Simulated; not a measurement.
Input and output for Al(CNMe)H3 (C₂H₆AlN).

```yaml
crystal:
  periodic: [false, false, false]
  atoms:
    - {symbol: Al, position_ang: [0.000835, 0.005169, -2.430799]}
    - {symbol: C, position_ang: [-0.001004, 0.001367, -0.346600]}
    - {symbol: N, position_ang: [-0.002928, -0.000864, 0.819903]}
    - {symbol: C, position_ang: [-0.000606, -0.004835, 2.230058]}
    - {symbol: H, position_ang: [-1.035703, -0.015799, 2.601195]}
    - {symbol: H, position_ang: [0.509285, 0.896101, 2.601015]}
    - {symbol: H, position_ang: [0.526493, -0.897956, 2.595840]}
    - {symbol: H, position_ang: [1.585812, 0.006958, -2.687793]}
    - {symbol: H, position_ang: [-0.792219, 1.377187, -2.689346]}
    - {symbol: H, position_ang: [-0.789976, -1.367347, -2.693473]}
basis:
  gaussian: {orbitals: "6-31++G**", point_charges: [{charge: 2.00, position_ang: [5.317, 0.255, -0.921]}]}
hamiltonian: {xc: {name: PBE0}, dispersion: d4}
```

```sh
$ dft run in.yaml --threads 4 --pin off --events-out ev --progress --plain --max-ram 3916MiB
```

It prints (some lines left out):

```
Functional definition: PBE0
1234 factors; their error is unknown
mean field evaluation 1: about -10246.1918 eV, gradient 4.0e1 eV
mean field evaluation 2: about -10245.9753 eV, gradient 4.3e1 eV
mean field evaluation 4: about -10250.0223 eV, gradient 1.9e0 eV
mean field evaluation 8: about -10250.0322 eV, gradient 4.2e-2 eV
mean field evaluation 16: about -10250.0670 eV, gradient 6.2e-5 eV
mean field -10250.06701435 eV, -376.6830150324 hartree, gradient 6.2e-5 eV, S^2 0.000000; 0 other end points of the search recorded, 0 dependent functions left out
reference -10250.06707985 eV, -376.6830174394 hartree; 19, 19 occupied and 97, 97 virtual orbitals, 1234 factors
Total energy: -10250.19472505 eV, -376.6877083141 hartree
```

Run time 1.1 s (4 threads of Arm Neoverse V1 on a shared host).

The 6-31G sets use Cartesian d functions.
